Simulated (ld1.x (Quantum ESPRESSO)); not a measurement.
## Transferability test, TM potential for Np

- Element: Np
- Generator: ld1.x (Quantum ESPRESSO) 7.5
- Type: norm-conserving Troullier–Martins (Kleinman–Bylander form)
- Functional: PW91
- Relativity: scalar-relativistic
- Frozen core: [Xe] 4f14
- Valence charge: 25
- Reference configuration: 5d10 5f4 6s2 6p6 6d1.5 7s1.5 7p0
- Partial waves: 6s (bound): rc 2.55 bohr; 5d (bound): rc 0.95 bohr; 5f (bound): rc 1.30 bohr; 6p (bound): rc 2.45 bohr
- Local potential: the p channel
- Core correction: none

Occupied shells without a wave of their own: 6d, 7s. They enter only through the test configuration that unscreens the potential.

Energies are relative to the spin-unpolarised reference configuration 5d10 5f4 6s2 6p6 6d1.5 7s1.5 7p0; without spin polarisation the order of configurations can differ from experiment. Not all tests gave a result: 1 of 7 tests not solved or not reliable. Left out of the table: 5d10 5f4 6s2 6p6 6d1 7s1 7p1 (an occupied level unbound or not found, printed error -1.9 eV).

| valence configuration | charge | ΔE all-electron (eV) | error AE − PS (meV) |
| --- | --- | --- | --- |
| 5d10 5f4 6s2 6p6 6d1 7s2 7p0 | 0 | -1.038 | +1176 |
| 5d10 5f4 6s2 6p6 6d1 7s1 7p0 | +1 | 5.826 | -104 |
| 5d10 5f3 6s2 6p6 6d0 7s0 7p0 | +4 | 70.814 | -128 |
| 5d10 5f5 6s2 6p6 6d1 7s0 7p0 | +1 | 6.306 | -1529 |

Q: What are ΔE and the potential's error for 5d10 5f4 6s2 6p6 6d1 7s0 7p0?

A: ΔE = 18.115 eV all-electron; the error (AE − PS) is -2120 meV.

Q: What are ΔE and the potential's error for 5d10 5f4 6s2 6p6 6d2 7s1 7p0?

A: ΔE = 1.071 eV all-electron; the error (AE − PS) is -1161 meV.

Levels in the configuration 5d10 5f3 6s2 6p6 6d0 7s0 7p0:

```json
{"level": "5d", "all-electron (eV)": "-143.626", "pseudo (eV)": "-143.541"}
{"level": "5f", "all-electron (eV)": "-41.556", "pseudo (eV)": "-41.287"}
{"level": "6s", "all-electron (eV)": "-87.064", "pseudo (eV)": "-87.058"}
{"level": "6p", "all-electron (eV)": "-59.608", "pseudo (eV)": "-59.324"}
```

These tests converged, but a pseudo level misses the all-electron one widely, so the file describes the atom poorly there or has found another state: 5d10 5f4 6s2 6p6 6d1 7s2 7p0: 6d by 1.3 eV; 5d10 5f4 6s2 6p6 6d1 7s0 7p0: empty 7s by 2.5 eV; 5d10 5f3 6s2 6p6 6d0 7s0 7p0: empty 7p by 16.7 eV (a node warning on the way); 5d10 5f4 6s2 6p6 6d2 7s1 7p0: 7s by 1.7 eV. ld1.x printed “convergence not achieved” for 6 of the counted tests; their residual had stalled under 1e-8, short of the target of 1e-14. The 6d, 7s levels have no wave, so the channel is fitted at the deeper level alone: the likely source of the large errors.

The potential misses its own reference levels by up to 1.4 eV, so it is not fit for use.

Run time: the run behind this took 6.5 s of wall time on one thread (processor not recorded).
